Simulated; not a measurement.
The numbers below are computed, except where a source is named.
Species: Rg I. Configuration: [Rn] 5f14 6d10 7s1 (a chosen configuration; the ground configuration is not known).

Level of theory: scalar-relativistic Kohn-Sham, exchange-only LDA, spin-polarised, spherical densities, point nucleus; open shells are filled with parallel spins first (spin-orbit coupling, left out, can overturn this in heavy ions) (a radial shooting solver on a logarithmic mesh with Libxc functionals).

Energy parts (Ry):
part                    energy
total              -91779.0185
kinetic            122684.8977
electron-nucleus  -245933.0032
Hartree             32746.7470
exchange            -1277.6600

Orbitals (lengths in bohr, moments of r in powers of bohr; r(max) is where P^2 peaks; r(90%) holds 90 % of the orbital's charge):
| orbital | occ. | eigenvalue (Ry) | <1/r> | r(90%) | r(max) |
|---|---|---|---|---|---|
| 1s up | 1 | -13876.98 | 187.4 | 0.0189 | 0.005332 |
| 1s down | 1 | -13876.98 | 187.4 | 0.0189 | 0.005332 |
| 2s up | 1 | -2812.797 | 44.04 | 0.0660 | 0.03468 |
| 2s down | 1 | -2812.797 | 44.04 | 0.0660 | 0.03468 |
| 2p up | 3 | -2110.644 | 30.98 | 0.0693 | 0.03226 |
| 2p down | 3 | -2110.644 | 30.98 | 0.0693 | 0.03226 |
| 3s up | 1 | -750.8001 | 15.63 | 0.161 | 0.1005 |
| 3s down | 1 | -750.7996 | 15.63 | 0.161 | 0.1005 |
| 3p up | 3 | -563.6926 | 12.12 | 0.178 | 0.1093 |
| 3p down | 3 | -563.6922 | 12.12 | 0.178 | 0.1093 |
| 3d up | 5 | -451.2314 | 10.92 | 0.169 | 0.09051 |
| 3d down | 5 | -451.2310 | 10.92 | 0.169 | 0.09051 |
| 4s up | 1 | -212.6821 | 6.812 | 0.332 | 0.2229 |
| 4s down | 1 | -212.6815 | 6.812 | 0.332 | 0.2229 |
| 4p up | 3 | -152.2993 | 5.498 | 0.376 | 0.2501 |
| 4p down | 3 | -152.2986 | 5.498 | 0.376 | 0.2501 |
| 4d up | 5 | -109.5299 | 4.921 | 0.397 | 0.2528 |
| 4d down | 5 | -109.5292 | 4.921 | 0.397 | 0.2528 |
| 4f up | 7 | -69.47526 | 4.564 | 0.390 | 0.2130 |
| 4f down | 7 | -69.47457 | 4.564 | 0.390 | 0.2130 |
| 5s up | 1 | -54.24126 | 3.219 | 0.646 | 0.4447 |
| 5s down | 1 | -54.24034 | 3.219 | 0.646 | 0.4447 |
| 5p up | 3 | -34.20185 | 2.615 | 0.755 | 0.5109 |
| 5p down | 3 | -34.20058 | 2.615 | 0.755 | 0.5109 |
| 5d up | 5 | -18.70555 | 2.228 | 0.869 | 0.5627 |
| 5d down | 5 | -18.70384 | 2.228 | 0.869 | 0.5627 |
| 6s up | 1 | -9.29877 | 1.447 | 1.33 | 0.8867 |
| 6s down | 1 | -9.29638 | 1.447 | 1.33 | 0.8867 |
| 5f up | 7 | -4.53462 | 1.778 | 1.11 | 0.6265 |
| 5f down | 7 | -4.53242 | 1.778 | 1.10 | 0.6264 |
| 6p up | 3 | -4.04880 | 1.097 | 1.72 | 1.085 |
| 6p down | 3 | -4.04131 | 1.098 | 1.71 | 1.084 |
| 7s up | 1 | -0.58683 | 0.4933 | 3.82 | 2.153 |
| 7s down | 0 | -0.53315 | 0.4943 | 3.84 | 2.141 |
| 6d up | 5 | -0.40790 | 0.6953 | 2.95 | 1.451 |
| 6d down | 5 | -0.37471 | 0.7030 | 2.91 | 1.443 |

The highest occupied level is 6d down at -5.098 eV. The configuration is held as typed, so some empty levels lie below it. Spin moment in Bohr magnetons: 1.

Time and hardware: the run behind this took 0.45 s on one thread (processor not recorded).
